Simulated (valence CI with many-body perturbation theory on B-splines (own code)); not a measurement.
Level structure of No XCVIII

Calculated by valence CI with perturbative core correlation (CI+MBPT): three valence electrons over a frozen Dirac-Fock core [He], radial functions for each j: 11 s, 11 p, 9 d, 7 f, 5 g, 2 h, 1 i, with the one-electron correlation potential Σ1, the two-electron term Σ2, the three-electron term Σ3, Breit, model QED; selected CI, second order for the rest (own B-spline code, finite nucleus).

No measured spectrum was set against this ion. As an estimate, large intervals hold to a few tenths of a per cent, small ones and those within an open d or f shell to about a per cent.

Levels 1 to 45 of 82, with energies above the lowest level, (2s^2 2p1/2) J=1/2. "Leading %" is the weight of the configuration and term that name the level; weights of strongly mixed levels are sums over their largest components and can fall short. In the jj column 3d3/2^4 stands for four electrons in 3d with j = 3/2. Lifetimes count E1, E2, E3, M1 and M2 decay at the calculated energies, and are blank where another channel may lead or the interval is too uncertain; long ones can be off by a factor of two.

```
No.  Configuration  Term    J  E (eV)  Leading %              Leading jj  Lifetime
  1         2s2 2p   2P°  1/2       0        100      2s^2 2p1/2 (100 %)          
  2         2s 2p2    4P  1/2     486         46      2s 2p1/2^2 (100 %)   17.0 ps
  3         2s2 2p   2P°  3/2    6885         99       2s^2 2p3/2 (99 %)    300 fs
  4         2s 2p2    4P  3/2    7223         89  2s 2p1/2 2p3/2 (100 %)    194 fs
  5         2s 2p2    2D  5/2    7264         66  2s 2p1/2 2p3/2 (100 %)   16.0 ps
  6         2s 2p2    2D  3/2    7391         60  2s 2p1/2 2p3/2 (100 %)   2.58 fs
  7         2s 2p2    2P  1/2    7394         67  2s 2p1/2 2p3/2 (100 %)   2.47 fs
  8            2p3   2P°  3/2    7882         50    2p1/2^2 2p3/2 (99 %)   3.44 fs
  9         2s 2p2    4P  5/2   14131         66      2s 2p3/2^2 (100 %)   10.4 fs
 10         2s 2p2    2S  1/2   14307         67      2s 2p3/2^2 (100 %)   3.22 fs
 11         2s 2p2    2P  3/2   14308         57      2s 2p3/2^2 (100 %)   1.66 fs
 12            2p3   4S°  3/2   14682         56   2p1/2 2p3/2^2 (100 %)   1.69 fs
 13            2p3   2D°  5/2   14698        100   2p1/2 2p3/2^2 (100 %)   1.73 fs
 14            2p3   2P°  1/2   14798        100   2p1/2 2p3/2^2 (100 %)   1.64 fs
 15            2p3   2P°  3/2   21648         50         2p3/2^3 (100 %)   1.13 fs
 16         2s2 3s    2S  1/2   23693         98          2s^2 3s (98 %)    620 as
 17         2s2 3p   2P°  1/2   23842         97       2s^2 3p1/2 (97 %)   15.4 fs
 18       2s 2p 3s   4P°  1/2   24012         86      2s 2p1/2 3s (99 %)    682 as
 19       2s 2p 3s   4P°  3/2   24045         57     2s 2p1/2 3s (100 %)    626 as
 20       2s 2p 3s   2P°  1/2   24106         96      2s 2p1/2 3s (99 %)    731 as
 21       2s 2p 3p    4D  1/2   24135         72  2s 2p1/2 3p1/2 (100 %)   1.07 fs
 22       2s 2p 3p    4D  3/2   24167         38  2s 2p1/2 3p1/2 (100 %)    424 as
 23       2s 2p 3p    4P  1/2   24260         44   2s 2p1/2 3p1/2 (99 %)    705 as
 24         2p2 3s    4P  1/2   24574         44       2p1/2^2 3s (98 %)    754 as
 25         2p2 3p   2P°  1/2   24684         48    2p1/2^2 3p1/2 (98 %)    277 as
 26         2s2 3p   2P°  3/2   25877         99       2s^2 3p3/2 (99 %)   10.3 fs
 27         2s2 3d    2D  3/2   25959         98       2s^2 3d3/2 (98 %)    133 as
 28       2s 2p 3p    4P  3/2   26195         32  2s 2p1/2 3p3/2 (100 %)   2.06 fs
 29       2s 2p 3p    2D  5/2   26231         43  2s 2p1/2 3p3/2 (100 %)   10.4 fs
 30       2s 2p 3p    2D  3/2   26241         42  2s 2p1/2 3p3/2 (100 %)    947 as
 31       2s 2p 3p    2P  1/2   26245         45  2s 2p1/2 3p3/2 (100 %)    567 as
 32       2s 2p 3d   4F°  3/2   26263         66  2s 2p1/2 3d3/2 (100 %)    475 as
 33       2s 2p 3d   2F°  5/2   26299         39  2s 2p1/2 3d3/2 (100 %)    883 as
 34       2s 2p 3d   2P°  3/2   26319         30  2s 2p1/2 3d3/2 (100 %)    117 as
 35       2s 2p 3d   4D°  1/2   26325         51  2s 2p1/2 3d3/2 (100 %)    108 as
 36         2s2 3d    2D  5/2   26423         98       2s^2 3d5/2 (98 %)    166 as
 37       2s 2p 3d   4P°  5/2   26732         32  2s 2p1/2 3d5/2 (100 %)    166 as
 38         2p2 3p   2P°  3/2   26734         33    2p1/2^2 3p3/2 (87 %)    611 as
 39       2s 2p 3d   2F°  7/2   26767         43  2s 2p1/2 3d5/2 (100 %)    168 as
 40       2s 2p 3d   2F°  5/2   26783         43  2s 2p1/2 3d5/2 (100 %)    166 as
 41       2s 2p 3d   2P°  3/2   26796         35   2s 2p1/2 3d5/2 (88 %)    180 as
 42         2p2 3d    2D  3/2   26803         44    2p1/2^2 3d3/2 (99 %)    833 as
 43         2p2 3d    2D  5/2   27275         38    2p1/2^2 3d5/2 (99 %)    167 as
 44       2s 2p 3s   4P°  5/2   30924        100     2s 2p3/2 3s (100 %)    957 as
 45       2s 2p 3s   2P°  3/2   30972         74     2s 2p3/2 3s (100 %)    532 as
```

The ionisation energy to 2s2 1S_0 of the next ion comes out as 41189 eV (NIST: 41200 ± 400 eV (theoretical)). All 82 levels together are meant to be complete up to 33047 eV.

Run time: the run behind this needed 99 s of wall time on one thread of Arm Neoverse V2. The host was shared with other jobs, which can slow a run.
